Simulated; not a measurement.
Consider the redistribution: `C=[C](F)[GaH2]` + `[CH3][GeH2]/[N]=C\O` → `O/C=[N]/[GaH2]` + `C=[C](F)[GeH2][CH3]`.

Program: an electronic-structure code. Geometries: PBE0-D4/def2-TZVP. ΔE: electronic, gas phase. CCSD(T)/CBS adds triple-zeta CCSD(T) − MP2 to the extrapolated MP2 energy (def2 sets, frozen cores). Double bonds are as drawn, so ΔE can hold a change between cis and trans. DFT in def2-TZVPP. B3LYP here is the variant with VWN-RPA as its local correlation; programs differ in this. For Ga, Ge outer-core shells are correlated without core-valence functions, which leaves a few kJ/mol of doubt a bond. Scalar relativity is left out up to krypton. One conformer a species, not always the lowest.

`C=[C](F)[GaH2]`:

```xyz
8

C     0.038    1.376    0.370
C    -0.142    0.080    0.599
F    -0.491   -0.303    1.851
Ga    0.064   -1.324   -0.762
H     0.318    1.707   -0.622
H    -0.085    2.122    1.150
H    -0.171   -2.823   -0.393
H     0.469   -0.835   -2.193
```

`[CH3][GeH2]/[N]=C\O`:

```xyz
12

C     1.485    1.438   -0.108
Ge   -0.115    0.590    0.591
N     0.094   -1.234    0.371
C    -0.708   -1.996   -0.217
O    -1.889   -1.719   -0.809
H     2.361    1.019    0.389
H     1.568    1.252   -1.180
H     1.458    2.514    0.064
H    -1.376    1.131   -0.151
H    -0.305    0.842    2.095
H    -0.508   -3.066   -0.317
H    -2.065   -0.771   -0.728
```

`O/C=[N]/[GaH2]`:

Cartesian coordinates in Å:
```
O -2.119 -0.743 -0.550
C -0.837 -0.820 -0.140
N -0.070 0.153 -0.046
Ga 1.569 0.809 0.369
H -2.291 0.190 -0.743
H -0.603 -1.866 0.088
H 2.586 0.948 -0.806
H 1.764 1.329 1.828
```

`C=[C](F)[GeH2][CH3]`:

```xyz
12

C     1.603   -0.602    0.980
C     0.462   -0.042    1.344
F     0.244    0.217    2.652
Ge   -1.015    0.480    0.169
C    -0.545    0.039   -1.669
H     2.367   -0.858    1.705
H     1.789   -0.815   -0.065
H    -2.279   -0.274    0.622
H    -1.254    1.990    0.341
H    -1.355    0.325   -2.341
H     0.357    0.574   -1.969
H    -0.373   -1.033   -1.770
```

```csv
level,ΔE (kJ/mol),difference from CCSD(T)/CBS
PBE-D4,-29.0,-1.8
r2SCAN-D4,-30.4,-3.2
PBE0-D4,-28.1,-0.9
B3LYP-D4,-29.2,-2.0
ωB97X-V,-28.3,-1.1
ωB97M-V,-27.7,-0.5
B2PLYP,-29.9,-2.7
PBE,-29.4,-2.2
r2SCAN,-30.4,-3.2
PBE0,-28.4,-1.2
B3LYP,-30.1,-2.9
HF/def2-TZVPP,-26.8,0.4
MP2/def2-TZVPP,-29.6,-2.4
SCS-MP2/def2-TZVPP,-28.9,-1.7
CCSD/def2-TZVPP,-28.7,-1.5
CCSD(T)/def2-TZVPP,-28.2,-1.0
HF/def2-QZVPP,-26.8,0.4
MP2/def2-QZVPP,-29.0,-1.8
SCS-MP2/def2-QZVPP,-28.4,-1.2
HF/CBS(def2),-26.8,0.4
MP2/CBS(def2),-28.6,-1.4
CCSD/CBS(def2),-27.7,-0.5
CCSD(T)/CBS,-27.2,0
```

Largest T1 diagnostic among the species: 0.016.

CCSD(T)/CBS has its own doubt, a few kJ/mol and more with outer-core shells, so smaller differences from it don't rank the levels.

Wall-clock times of runs on species here (8 to 12 atoms): PBE-D4/def2-TZVPP single point (4 runs), 1.1 to 3.2 s each on 2 to 4 threads; B3LYP-D4/def2-TZVPP single point (4 runs), 2 to 6.5 s each on 2 to 4 threads; B97M-V/def2-TZVPP single point (2 runs), 3.6 to 9.5 s each on 2 threads; wB97M-V/def2-TZVPP single point (4 runs), 4.6 to 16 s each on 2 to 4 threads; PBE0-D4/def2-TZVP relaxation (4 runs), 28 s to 1.7 min each on 2 to 4 threads; CCSD(T)/def2-TZVPP single point (4 runs), 34 s to 6.8 min each on 2 to 4 threads. They ran on various AMD EPYC and Arm Neoverse processors. The hosts were shared with other jobs. The program was a development build.
